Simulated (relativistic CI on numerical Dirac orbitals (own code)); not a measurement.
One change at a time: Pa⁸⁰⁺

Base calculation: Dirac-Coulomb-Breit CI, separate exchange-only KLI orbitals for each configuration, QED by a radiative potential, unscaled Slater integrals.

Configurations in the expansion (outside the closed core [Ne]): 3s, 3p, 3d, 4s, 4p, 4d, 4f, 5s, 5p, 5d, 5f, 5g, 6s, 6p, 6d, 7s, 7p. Levels of other configurations are missing.

Variants: (1) QED terms removed; (2) non-relativistic limit. Shifts of the energy above 3s 2S_1/2, in eV, for the lowest level and the first level of each name with at least 55 % of one term (blank where a level changes its place among those of its configuration and J or its character, or is not in the variant):

| Level | Base | Δ(1) | Δ(2) |
| --- | --- | --- | --- |
| 3s 2S_1/2 | 0.00 | 0.00 | 0.00 |
| 3p 2P°_1/2 | 224.86 | +10.02 | -59.38 |
| 3p 2P°_3/2 | 1245.25 | +9.63 | -1079.77 |
| 3d 2D_3/2 | 1486.33 | +12.04 | -1096.44 |
| 3d 2D_5/2 | 1705.18 | +11.54 | -1315.28 |
| 4s 2S_1/2 | 5438.83 | +7.04 | -783.22 |
| 4p 2P°_1/2 | 5530.83 | +11.10 | -805.13 |
| 4p 2P°_3/2 | 5948.69 | +10.91 | -1222.98 |
| 4d 2D_3/2 | 6039.97 | +11.87 | -1227.76 |
| 4d 2D_5/2 | 6134.49 | +11.67 | -1322.28 |
| 4f 2F°_5/2 | 6180.02 | +11.89 | -1315.64 |
| 4f 2F°_7/2 | 6221.86 | +11.78 | -1357.48 |
| 5s 2S_1/2 | 7844.18 | +9.45 | -1073.18 |
| 5p 2P°_1/2 | 7890.01 | +11.46 | -1083.22 |
| 5p 2P°_3/2 | 8099.67 | +11.36 | -1292.89 |
| 5d 2D_3/2 | 8144.27 | +11.84 | -1294.83 |
| 5d 2D_5/2 | 8192.95 | +11.74 | -1343.52 |
| 5f 2F°_5/2 | 8215.66 | +11.86 | -1340.83 |
| 5f 2F°_7/2 | 8237.19 | +11.80 | -1362.37 |
| 5g 2G_7/2 | 8240.26 | +11.83 | -1361.30 |
| 5g 2G_9/2 | 8252.96 | +11.80 | -1374.01 |
| 6s 2S_1/2 | 9111.97 | +10.48 | -1203.77 |

At this charge energies of transitions that change n are usually good to better than 1 %, and those within a shell (Δn = 0) to a few per cent.

Ionisation energy from the two ground configurations alone: base 11836.2 eV; QED terms removed 11848.1 eV. The NIST ASD value (theoretical) is 11840 eV.

Cost: 3 timed runs behind this took 0.23 to 0.68 s of wall time each, on one thread (processor not recorded).
